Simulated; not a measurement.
Values are calculated unless marked as measured or tabulated.
Ac V, configuration [Hg] 6p5 (the NIST ground configuration). Code: a radial shooting solver on a logarithmic mesh with Libxc functionals. Model: scalar-relativistic Kohn-Sham, SCAN, spin-polarised, spherical densities, finite nucleus; open shells are filled with parallel spins first (spin-orbit coupling, left out, can overturn this in heavy ions); meta-GGA in the generalised Kohn-Sham scheme; Fermi nuclear charge, rms radius 5.6697 fm.

Normalised radial functions P(r) = r R(r), r in bohr:

r           6s up  6s down
0.002119   0.0904   0.0910
0.002849   0.1038   0.1045
0.003831   0.1151   0.1159
0.00511    0.1212   0.1220
0.00687    0.1177   0.1185
0.009236   0.0986   0.0993
0.01232    0.0597   0.0601
0.01656   -0.0037  -0.0037
0.02227   -0.0839  -0.0845
0.0297    -0.1559  -0.1570
0.03993   -0.1823  -0.1836
0.05368   -0.1148  -0.1156
0.07218    0.0520   0.0523
0.09627    0.2218   0.2234
0.1294     0.2319   0.2335
0.174     -0.0191  -0.0193
0.2321    -0.3177  -0.3198
0.312     -0.2797  -0.2814
0.4195     0.1818   0.1833
0.5595     0.5327   0.5361
0.7523     0.2437   0.2433
1.011     -0.4869  -0.4876
1.36      -0.9488  -0.9534
1.814     -0.8233  -0.8186
2.438     -0.4073  -0.4065
3.278     -0.1094  -0.1096
4.373     -0.0146  -0.0149
5.879     -0.0007  -0.0008

6s up: eigenvalue -75.486 eV, 5 radial nodes at r = 0.0163, 0.0666, 0.171, 0.379, 0.836 bohr, <r> = 1.58 bohr, 90 % of the charge inside 2.23 bohr. 6s down: eigenvalue -74.239 eV, 5 radial nodes at r = 0.0163, 0.0666, 0.171, 0.379, 0.836 bohr, <r> = 1.58 bohr, 90 % of the charge inside 2.23 bohr.

Time and hardware: the calculation behind this took 0.48 s of wall time on one thread (processor not recorded).
